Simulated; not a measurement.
Problem. Bk+, configuration [Rn] 5f9 7s1 (the NIST ground configuration). Method: Dirac Kohn-Sham, Slater X-alpha with alpha = 0.588, spin-unpolarised, spherical densities, finite nucleus; open shells are shared between the two j in proportion to 2j + 1; Fermi nuclear charge, rms radius 5.82 fm (estimated from 0.836 A^(1/3) + 0.57 fm); computed with a radial shooting solver on a logarithmic mesh with Libxc functionals. Some entries of the table are withheld. Estimate them.

orbital     occ.  eigenvalue (hartree)  <1/r> (bohr^-1)  <r> (bohr)
1s1/2          2             -4831.379            134.8     0.01262
2s1/2          2             -920.3814            34.52     0.05210
2p1/2          2             -890.3420              (1)     0.04182
2p3/2          4             -707.3820              (2)     0.05275
3s1/2          2             -236.0772            12.48      0.1360
3p1/2          2             -222.1005            12.41      0.1273
3p3/2          4             -179.4001            9.662      0.1469
3d3/2          4             -157.1647            9.568      0.1262
3d5/2          6             -148.7737            9.047      0.1319
4s1/2          2             -61.91247            5.357      0.2943
4p1/2          2             -55.46951            5.253      0.2915
4p3/2          4             -44.04666            4.307      0.3297
4d3/2          4             -33.78261            4.134      0.3243
4d5/2          6             -31.72504            3.949      0.3354
4f5/2          6             -18.20051            3.702      0.3200
4f7/2          8             -17.64213            3.633      0.3254
5s1/2          2             -14.14592            2.420      0.6029
5p1/2          2                   (3)            2.309      0.6228
5p3/2          4                   (4)            1.949      0.7039
5d3/2          4              -4.80534            1.728      0.7767
5d5/2          6              -4.37673            1.654      0.8051
6s1/2          2              -2.13778            1.004       1.338
6p1/2          2              -1.37534           0.8855       1.499
6p3/2          4              -0.93465           0.7252       1.781
5f5/2    3.85714              -0.30322            1.095       1.250
7s1/2          1              -0.30191           0.3356       3.724
5f7/2    5.14286              -0.25145            1.054       1.310

Solution. 
(1) 2p1/2 <1/r> (bohr^-1): 34.55
(2) 2p3/2 <1/r> (bohr^-1): 24.21
(3) 5p1/2 eigenvalue (hartree): -11.53207
(4) 5p3/2 eigenvalue (hartree): -8.64228

Timing: the run behind this took 0.15 s of wall time on one thread (processor not recorded).
